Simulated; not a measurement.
Li III, configuration 1s0.75 2p0.25 (fractional occupations, a model configuration).

Calculated with a radial shooting solver on a logarithmic mesh with Libxc functionals: Dirac Kohn-Sham, LDA (Slater exchange, VWN5 correlation), spin-unpolarised, spherical densities, finite nucleus; open shells are shared between the two j in proportion to 2j + 1; Fermi nuclear charge, rms radius 2.444 fm.

Energy parts (Ry):
part                     energy
total                  -7.03886
kinetic                 6.97363
electron-nucleus      -14.27379
Hartree                 1.30143
exchange-correlation   -1.04013

Orbitals (lengths in bohr, moments of r in powers of bohr; r(max) is where P^2 peaks):
orbital,occ.,eigenvalue (Ry),r(max),<r^4>
1s1/2,0.75,-7.60052,0.3360,0.3129
2p1/2,0.0833333,-1.44601,1.550,39.90
2p3/2,0.166667,-1.44584,1.550,39.92

The highest occupied level is 2p3/2 at -19.672 eV. The electron density at the nucleus is 6.309 e/bohr^3. Summed over all electrons, <r^2> = 1.410 bohr^2, which gives a Langevin (diamagnetic) susceptibility term of -1.12 x 10^-6 cm^3/mol.

The run behind this took 0.04 s on one thread (processor not recorded).
